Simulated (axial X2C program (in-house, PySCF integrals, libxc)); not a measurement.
# Spin–orbit effects down a group: molecules with Be (ions), CCSD

All values come from calculations with an in-house all-electron X2C program for linear molecules (integrals from PySCF), spin-free (one-electron X2C) or two-component (2c: spin–orbit coupling with atomic mean-field Coulomb and Gaunt terms, which also bring small scalar terms), in Dyall basis sets with cores contracted in-house; open shells are unrestricted.

Basis sets: At dyall-acv3z, Be dyall-av3z, Br dyall-acv3z, Cl dyall-av3z, F dyall-av3z, I dyall-acv3z. Frozen shells (counts by l): BeF⁻ F 1s, Be 1s, 10 electrons correlated; BeCl⁻ Cl 2s1p, Be 1s, 10 electrons correlated; BeBr⁻ Br 3s2p1d, Be 1s, 10 electrons correlated; BeI⁻ I 4s3p2d, Be 1s, 10 electrons correlated; BeAt⁻ At 5s4p3d1f, Be 1s, 10 electrons correlated. Coupled cluster in natural virtuals with an MP2 remainder. Where the outer core of a metal is frozen, bonds come out longer and ionisation energies lower.

```json
{"molecule": "BeF⁻", "spin-free state": "M_S = 0, Λ = 0", "Re (Å)": "1.415", "ωe (cm⁻¹)": "1061.9", "De (eV)": "3.57", "2c state": "Ω = 0", "Re 2c (Å)": "1.415", "ωe 2c (cm⁻¹)": "1062.0", "De 2c (eV)": "3.57"}
{"molecule": "BeCl⁻", "spin-free state": "M_S = 0, Λ = 0", "Re (Å)": "1.937", "ωe (cm⁻¹)": "573.4", "De (eV)": "1.52", "2c state": "Ω = 0", "Re 2c (Å)": "1.937", "ωe 2c (cm⁻¹)": "573.3", "De 2c (eV)": "1.52"}
{"molecule": "BeBr⁻", "spin-free state": "M_S = 0, Λ = 0", "Re (Å)": "2.136", "ωe (cm⁻¹)": "437.4", "De (eV)": "1.11", "2c state": "Ω = 0", "Re 2c (Å)": "2.137", "ωe 2c (cm⁻¹)": "437.0", "De 2c (eV)": "1.11"}
{"molecule": "BeI⁻", "spin-free state": "M_S = 0, Λ = 0", "Re (Å)": "2.485", "ωe (cm⁻¹)": "289.1", "De (eV)": "0.68", "2c state": "Ω = 0", "Re 2c (Å)": "2.488", "ωe 2c (cm⁻¹)": "286.8", "De 2c (eV)": "0.68"}
{"molecule": "BeAt⁻", "spin-free state": "M_S = 0, Λ = 0", "Re (Å)": "2.616", "ωe (cm⁻¹)": "252.9", "De (eV)": "0.60", "2c state": "Ω = 0", "Re 2c (Å)": "2.652", "ωe 2c (cm⁻¹)": "238.6", "De 2c (eV)": "0.59"}
```

Fragments in 2c: F- + Be, Cl- + Be, Br- + Be, I- + Be, At- + Be. Each entry is the lowest single determinant of a limited PBE0 search at one distance. De goes to single-determinant-based atoms at the same level (for ions the charge split of lowest energy) and is withheld (n/a) where an atom does not fit its ground term or J level. Main or longest-lived isotopes.

Cost: 10 timed runs behind this (inputs of 2 atoms) took 14 to 53 s of wall time each (median 21 s), on one thread of Arm Neoverse V1 or Arm Neoverse V2. The hosts were shared with other jobs, which can slow a run.
